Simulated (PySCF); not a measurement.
Ligands exchanged one at a time, Sn SiH3-C2H5. Gas-phase values, no solvent. One relaxed conformer stands for each flexible species; it need not be the lowest. Strings in code marks are SMILES.

Computed with PySCF 2.14.0 with B3LYP-D3(BJ)/def2-TZVP // PBE0-D3(BJ)/def2-SVP. B3LYP has the VWN-RPA correlation part, as in Gaussian. Delta-SCF ions had no search for a lower state. Excitations are Tamm–Dancoff values on a coarser integration grid. The basis has no diffuse functions, so Rydberg states are missing or too high.

| species | S1 excitation (TDA) (eV) | HOMO–LUMO gap (eV) | vertical ionisation energy (Delta-SCF) (eV) | S1 oscillator strength |
|---|---|---|---|---|
| 0 of 4 SiH3 replaced by C2H5 (`[SiH3][Sn]([SiH3])([SiH3])[SiH3]`) | 5.93 | 6.70 | 9.11 | 0.000 |
| 1 of 4 SiH3 replaced by C2H5 (`C[CH2][Sn]([SiH3])([SiH3])[SiH3]` (C–C–Sn–Si torsion 58°)) | 5.80 | 6.59 | 8.91 | 0.022 |
| 2 of 4 SiH3 replaced by C2H5 | 5.91 | (withheld) | 8.76 | (withheld) |
| 4 of 4 SiH3 replaced by C2H5 (`[CH2]([Sn]([CH2]C)([CH2]C)[CH2]C)C`) | 6.34 | (withheld) | (withheld) | 0.048 |

Task: What belongs in the gaps?

Result: 
- 2 of 4 SiH3 replaced by C2H5, HOMO–LUMO gap (eV): 6.66
- 2 of 4 SiH3 replaced by C2H5, S1 oscillator strength: 0.000
- 4 of 4 SiH3 replaced by C2H5 (`[CH2]([Sn]([CH2]C)([CH2]C)[CH2]C)C`), HOMO–LUMO gap (eV): 7.13
- 4 of 4 SiH3 replaced by C2H5 (`[CH2]([Sn]([CH2]C)([CH2]C)[CH2]C)C`), vertical ionisation energy (Delta-SCF) (eV): 8.50
